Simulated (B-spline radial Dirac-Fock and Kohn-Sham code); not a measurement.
Cf²⁶⁺: scattering cross sections and density moments

System: Cf²⁶⁺, configuration 1s2 2s2 2p6 3s2 3p6 3d10 4s2 4p6 4d10 4f14 5s2 5p6 5d4.

Input of the calculation (task.json; shells as n, l, electrons):

```json
{"items": [{
  "Z": 98,
  "q": 26,
  "cfg": [[1, 0, 2], [2, 0, 2], [2, 1, 6], [3, 0, 2], [3, 1, 6], [3, 2, 10], [4, 0, 2], [4, 1, 6], [4, 2, 10], [4, 3, 14], [5, 0, 2], [5, 1, 6], [5, 2, 4]],
  "A": 251,
  "rrms": 5.8435,
  "do": ["scatter"],
  "s": [0.0, 0.05, 0.1, 0.15, 0.2, 0.25, 0.3, 0.35, 0.4, 0.45, 0.5, 0.6, 0.7, 0.8, 0.9, 1.0, 1.1, 1.2, 1.4, 1.6, 1.8, 2.0, 2.5, 3.0, 3.5, 4.0, 5.0, 6.0],
  "pz": [0, 0.1, 0.2, 0.3, 0.4, 0.5, 0.6, 0.8, 1.0, 1.2, 1.4, 1.6, 1.8, 2.0, 2.5, 3.0, 4.0, 5.0, 7.0, 10.0, 15.0, 20.0, 30.0, 40.0, 60.0, 100.0],
  "hv_scatter": [2000, 5000, 8047.8, 17479.3, 20000, 50000, 500000, 1000000]
}]}
```

Launch: `python xray_run.py task.json out`

Calculated with a radial finite-basis atomic code, using Dirac-Fock densities.

* Sum of ⟨r⟩: 20.37 bohr
* Sum of ⟨r²⟩: 9.370 bohr²
* Sum of ⟨1/r⟩: 859.60 per bohr
* Langevin diamagnetic susceptibility: -7.42 × 10⁻⁶ cm³/mol
* Lamb shielding (α²/3)Σ⟨1/r⟩: 15260 ppm

Coherent scattering is the Thomson cross section weighted by f₀², without anomalous dispersion; incoherent scattering is Klein-Nishina weighted by S. The Lamb formula is the non-relativistic shielding expression. Electron correlation is left out. A dash stands where the photon energy is too low for the impulse approximation behind that column.

```tsv
hν (keV)	coherent (b)	incoherent (b)	incoherent per electron (b)
2	3365	–	–
5	2987	2.520	0.0350
8.0478	2479	5.159	0.0717
17.4793	1327	12.34	0.171
20	1145	13.80	0.192
50	341.5	23.58	0.327
500	6.554	19.95	0.277
1000	1.750	14.94	0.207
```

Incoherent scattering overtakes coherent scattering between 50 and 500 keV.
